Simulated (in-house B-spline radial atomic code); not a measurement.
Atomic self-consistent-field run: the seaborgium ion Sg³⁺. Computed with a B-spline radial code for spherical atoms: Dirac-Kohn-Sham LDA VWN5, spherical fractional occupations, Fermi nucleus of rms radius 5.96664 fm.

Command:
```bash
python run_scf.py task.json out
```
Settings (nuclear radius in fm, mass in u):
```
Z                106
configuration    [Rn] 5f14 6d3
hamiltonian      dirac
method           lda,vwn
spin_polarised   False
nucleus          fermi
rms_radius       5.96664
atomic_mass      269.12849
speed_of_light   137.035999084
```

Output (hartree, bohr):
```
 radial grid: 77 intervals, B-splines of order 8, outer radius 51.8919 bohr

 iter        energy (Eh)    residual
    1      -40718.576772    2.90e+00
    2      -40723.543956    3.29e-01
    3      -40724.129249    1.15e-01
    4      -40724.178698    4.39e-02
    5      -40724.182662    1.10e-02
    6      -40724.183422    2.69e-03
    7      -40724.183472    9.33e-04
    8      -40724.183497    5.33e-05
    9      -40724.183497    1.76e-06
   10      -40724.183497    5.10e-08

 total energy                    -40724.18350
 kinetic                           54902.9082
 electron-nucleus                -109718.3223
 Hartree                           14699.5815
 exchange-correlation               -608.3508

 first-order corrections (not in the total)
   Gaunt                            71.4786
   retardation                      -7.3605
   frequency dependence             -1.9642
   self-energy                      65.0959
   Uehling                         -20.7993
   Wichmann-Kroll                    1.2682
   recoil                            0.0427

 orbital      occ     eigenvalue          <r>       <r^2>       <1/r>     <1/r^2>     <1/r^3>       r_max    small
 1s1/2      2.000     -6064.6578    0.0108876 0.000170699     162.425     82338.5           -    0.006089  1.79e-01
 2s1/2      2.000     -1200.9005    0.0447289  0.00244885      42.675     15212.7           -     0.03847  4.35e-02
 2p1/2      2.000     -1167.0426    0.0352417  0.00161424      42.963     5292.33           -     0.02597  4.40e-02
 2p3/2      4.000      -874.4366    0.0475772  0.00276445     26.9093     1001.38     59864.8     0.03694  3.45e-02
 3s1/2      2.000      -317.1625     0.117656   0.0160276     15.1735     3694.82           -      0.1099  1.52e-02
 3p1/2      2.000      -300.9006     0.109294   0.0141083     15.1556        1356           -      0.1005  1.53e-02
 3p3/2      4.000      -231.0598     0.131297   0.0200896     10.8781       260.8     15832.1      0.1219  1.24e-02
 3d3/2      4.000      -205.4300     0.112229   0.0147948     10.7842      147.84     2858.73     0.09253  1.24e-02
 3d5/2      6.000      -192.6866     0.118394   0.0163369     10.0731     124.876     1994.67     0.09793  1.17e-02
 4s1/2      2.000       -88.1684     0.252955   0.0724694     6.49318     1062.61           -      0.2433  5.83e-03
 4p1/2      2.000       -80.3824     0.248898   0.0707764     6.40368     388.332           -      0.2377  5.74e-03
 4p3/2      4.000       -60.9272     0.289993   0.0955764     4.93923     76.1483     4509.23      0.2776  4.66e-03
 4d3/2      4.000       -48.6891     0.282168   0.0917194     4.77259     41.9418     788.281      0.2637  4.44e-03
 4d5/2      6.000       -45.3720     0.293505   0.0989986      4.5195     35.5362     531.562      0.2743  4.20e-03
 5s1/2      2.000       -22.1621     0.506343     0.28707     2.98423     309.364           -      0.4887  2.13e-03
 5p1/2      2.000       -18.7999     0.517547    0.301277     2.87764     109.325           -      0.4954  2.02e-03
 5p3/2      4.000       -13.4641     0.601762    0.406772     2.30675     21.5799     1227.22      0.5726  1.59e-03
 4f5/2      6.000       -29.2440     0.273839   0.0868113     4.29714     22.1876     141.695       0.226  3.85e-03
 4f7/2      8.000       -28.2918     0.279171   0.0900697     4.20259     21.1069     129.684      0.2306  3.76e-03
 5d3/2      4.000        -8.5499     0.646774    0.474928     2.09383     10.8294     188.694      0.5983  1.35e-03
 5d5/2      6.000        -7.7750     0.674071    0.515748      1.9884     9.12637     124.274      0.6215  1.26e-03
 6s1/2      2.000        -4.3396      1.08244     1.30742     1.26895     67.2394           -       1.001  5.56e-04
 6p1/2      2.000        -3.2459      1.17777     1.55562     1.15121     20.9623           -       1.066  4.68e-04
 6p3/2      4.000        -2.3087      1.42648     2.28211    0.910047     3.82837      200.45       1.274  3.18e-04
 5f5/2      6.000        -2.1832     0.851057     0.85781     1.54377     4.06357     21.2605      0.6979  8.04e-04
 5f7/2      8.000        -2.0464     0.874683    0.907799     1.50013     3.80484     18.9363      0.7126  7.67e-04
 6d3/2      1.200        -1.1247      1.91962      4.1986     0.66148     1.23487     17.5665       1.613  1.67e-04
 6d5/2      1.800        -1.0548      2.02303     4.65763    0.623697     1.02079     11.0663       1.703  1.49e-04
```

Run time, properties included: 6.7 s on 1 thread of x86-64 server CPU, with other jobs on the host.

For the Dirac Hamiltonian the kinetic term is c α·p + (β - 1)c².
